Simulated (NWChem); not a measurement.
```json
[
 {"": "A", "SMILES": "[SH][AlH][SH]", "formula": "AlH3S2", "geometry optimised at": "PBE0/def2-SVP"},
 {"": "B", "SMILES": "[SH][InH][SH]", "formula": "InH3S2", "geometry optimised at": "PBE0/def2-SVP"},
 {"": "C", "SMILES": "[NH2][PbH]", "formula": "PbNH3, singlet", "geometry optimised at": "PBE0/def2-SVP"},
 {"": "D", "SMILES": "[GeH][NH2]", "formula": "GeNH3, singlet", "geometry optimised at": "PBE0/def2-SVP"}
]
```

Rank by lowest singlet excitation energy, lowest first, as NWChem gives it at B3LYP/def2-SVPD, TDA; def2 core potentials past Kr. Flexible species stand in one conformer each, which need not be the lowest.

C (3.41 eV), D (3.72 eV), B (4.57 eV), A (5.52 eV)
